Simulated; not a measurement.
Reactions of C₄H₁₁ClFGaSi (`C[Si](C)(C)[CH2][Ga]([F])[Cl]`).

Isolated molecules relaxed with PBE0-D4/def2-TZVP; ΔE leaves out vibrations. CBS: MP2 limit from def2 TZ/QZ plus the TZ coupled-cluster correction, frozen cores. This one scheme is used for every species. DFT in def2-TZVPP. For Br, Ga outer-core shells are correlated without core-valence functions, which leaves a few kJ/mol of doubt a bond. Scalar relativity is left out up to krypton. One conformer a species, not always the lowest.

```tsv
reaction	LDA (SPW92) (kJ/mol)	PBE0-D4 (kJ/mol)	HF/CBS(def2) (kJ/mol)
`C[Si](C)(C)[CH2][Ga]([F])[Cl]` + `CCOBCl` → `CC[O][Ga]([F])[Cl]` + `C[Si](C)(C)CBCl`	98	93	88
`C[Si](C)(C)[CH2][Ga]([F])[Cl]` + `OO` → `C[Si](C)(C)O` + `O[CH2][Ga]([F])[Cl]`	-301	-294	-348
`C[Si](C)(C)[CH2][Ga]([F])[Cl]` + `C[SiH2]BCl` → `C[SiH2][Ga]([F])[Cl]` + `C[Si](C)(C)CBCl`	-73	-68	-65
`C[Si](C)(C)[CH2][Ga]([F])[Cl]` + `C[Si](F)(F)Cl` → `[F][Ga]([Cl])[Cl]` + `C[Si](C)(C)C[Si](C)(F)F`	10	3	-12
`C[Si](C)(C)[CH2][Ga]([F])[Cl]` + `C[SiH](F)F` → `C[Si](C)(C)C[Si](C)(F)F` + `[F][GaH][Cl]`	-11	-7	-8
`C[Si](C)(C)[CH2][Ga]([F])[Cl]` + `OBCl` → `[OH][Ga]([F])[Cl]` + `C[Si](C)(C)CBCl`	96	90	81
`C[Si](C)(C)[CH2][Ga]([F])[Cl]` + `ClBBr` → `[F][Ga]([Cl])[Br]` + `C[Si](C)(C)CBCl`	-38	-46	-70
`C[Si](C)(C)[CH2][Ga]([F])[Cl]` + HBr → `[F][Ga]([Cl])[Br]` + `C[Si](C)(C)C`	-81	-93	-127
`C[Si](C)(C)[CH2][Ga]([F])[Cl]` + CH₃OH → `C[Si](C)(C)C` + `O[CH2][Ga]([F])[Cl]`	28	37	35
`C[Si](C)(C)[CH2][Ga]([F])[Cl]` + `CCO` → `CC[O][Ga]([F])[Cl]` + `C[Si](C)(C)C`	-19	-20	-48
```

Task: Give the CCSD(T)/CBS values in the same order. (Estimate.)

Result: The calculation gave: 94, -303, -59, 10, 2, 91, -38, -87, 43, -23 kJ/mol.

Largest T1 diagnostic: 0.014, for `[OH][Ga]([F])[Cl]`.

Wall-clock times of runs on species here (2 to 23 atoms): PBE0-D4/def2-TZVPP single point (22 runs), 0.45 to 10 s each on 2 to 6 threads, plus one NVIDIA H100 GPU for 5 of the runs; PBE0-D4/def2-TZVP vibrational analysis (18 runs), 3.5 s to 4.5 min each on 2 to 4 threads, plus one NVIDIA H100 GPU for 3 of the runs. They ran on various AMD EPYC and Intel Xeon processors (where recorded). Some hosts and some GPUs were shared with other jobs. The program was a development build.
